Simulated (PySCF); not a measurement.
C6H18N2Si, SMILES CN([Si](N(C)C)(C)C)C. Atoms are numbered in the order given.

```xyz
27

C     -2.6804     0.4876     0.2114
N     -1.3919    -0.1081     0.4808
C     -1.4244    -1.1076     1.5281
Si     0.0000     0.0000    -0.5705
C     -0.2152     1.5179    -1.6671
C      0.2152    -1.5179    -1.6671
N      1.3919     0.1081     0.4808
C      1.4244     1.1076     1.5281
C      2.6804    -0.4876     0.2114
H     -3.1015     0.9586     1.1221
H     -3.4309    -0.2525    -0.1403
H     -2.6034     1.2702    -0.5560
H     -2.0752    -1.9717     1.2763
H     -1.8058    -0.6818     2.4774
H     -0.4101    -1.4881     1.7209
H     -1.0520     1.4189    -2.3775
H     -0.3771     2.4311    -1.0720
H      0.7043     1.6636    -2.2578
H      0.3771    -2.4311    -1.0720
H      1.0520    -1.4189    -2.3775
H     -0.7043    -1.6636    -2.2578
H      2.0752     1.9717     1.2763
H      1.8058     0.6818     2.4774
H      0.4101     1.4881     1.7209
H      3.4309     0.2525    -0.1403
H      2.6034    -1.2702    -0.5560
H      3.1015    -0.9586     1.1221
```

The structure is a stationary point at B3LYP-D3(BJ)/def2-SVP. The isomer is the one that the SMILES or the coordinates give; other isomers of the formula were not compared. One conformer was computed; it need not be the lowest.

These are M06-2X/def2-SVP run with PySCF values and carry that method's errors.

Atomic charges (e):

| atom | Mulliken | meta-Löwdin | Löwdin | IAO |
|---|---|---|---|---|
| C1 | 0.07 | -0.17 | 0.01 | ___ |
| N2 | -0.56 | -0.45 | -0.26 | -0.51 |
| C3 | 0.07 | -0.17 | 0.01 | ___ |
| Si4 | 0.68 | 1.08 | 0.64 | ___ |
| C5 | -0.32 | -0.56 | -0.28 | -0.71 |
| C6 | -0.32 | -0.56 | -0.28 | -0.71 |
| N7 | -0.56 | -0.45 | -0.26 | -0.51 |
| C8 | 0.07 | -0.17 | 0.01 | ___ |
| C9 | 0.07 | -0.17 | 0.01 | ___ |
| H10 | 0.03 | 0.08 | 0.01 | ___ |
| H11 | 0.03 | 0.07 | 0.01 | ___ |
| H12 | 0.04 | 0.10 | 0.02 | ___ |
| H13 | 0.03 | 0.07 | 0.01 | ___ |
| H14 | 0.03 | 0.08 | 0.01 | ___ |
| H15 | 0.05 | 0.10 | 0.02 | ___ |
| H16 | 0.07 | 0.10 | 0.03 | 0.14 |
| H17 | 0.07 | 0.10 | 0.04 | 0.14 |
| H18 | 0.07 | 0.11 | 0.04 | 0.14 |
| H19 | 0.07 | 0.10 | 0.04 | 0.14 |
| H20 | 0.07 | 0.10 | 0.03 | 0.14 |
| H21 | 0.07 | 0.11 | 0.04 | 0.14 |
| H22 | 0.03 | 0.07 | 0.01 | ___ |
| H23 | 0.03 | 0.08 | 0.01 | ___ |
| H24 | 0.05 | 0.10 | 0.02 | ___ |
| H25 | 0.03 | 0.07 | 0.01 | ___ |
| H26 | 0.04 | 0.10 | 0.02 | ___ |
| H27 | 0.03 | 0.08 | 0.01 | ___ |

Problem. Some entries are withheld; supply them. (The exact figures need the calculation; the answer reports its results.)

Solution. 
- C1, IAO: -0.26
- C3, IAO: -0.27
- Si4, IAO: 1.27
- C8, IAO: -0.27
- C9, IAO: -0.26
- H10, IAO: 0.11
- H11, IAO: 0.10
- H12, IAO: 0.13
- H13, IAO: 0.10
- H14, IAO: 0.11
- H15, IAO: 0.14
- H22, IAO: 0.10
- H23, IAO: 0.11
- H24, IAO: 0.14
- H25, IAO: 0.10
- H26, IAO: 0.13
- H27, IAO: 0.11

Computed Mayer and Wiberg (Löwdin basis) orders of the bonds:
```csv
bond,Mayer,Wiberg
C1–N2,1.00,1.11
N2–C3,0.99,1.10
N2–Si4,1.05,1.09
Si4–C5,1.00,0.98
Si4–C6,1.00,0.98
Si4–N7,1.05,1.09
N7–C8,0.99,1.10
N7–C9,1.00,1.11
C1–H10,0.97,0.96
C1–H11,0.96,0.96
C1–H12,0.97,0.96
C3–H13,0.97,0.96
C3–H14,0.97,0.96
C3–H15,0.96,0.95
C5–H16,0.95,0.97
C5–H17,0.95,0.97
C5–H18,0.95,0.96
C6–H19,0.95,0.97
C6–H20,0.95,0.97
C6–H21,0.95,0.96
C8–H22,0.97,0.96
C8–H23,0.97,0.96
C8–H24,0.96,0.95
C9–H25,0.96,0.96
C9–H26,0.97,0.96
C9–H27,0.97,0.96
```
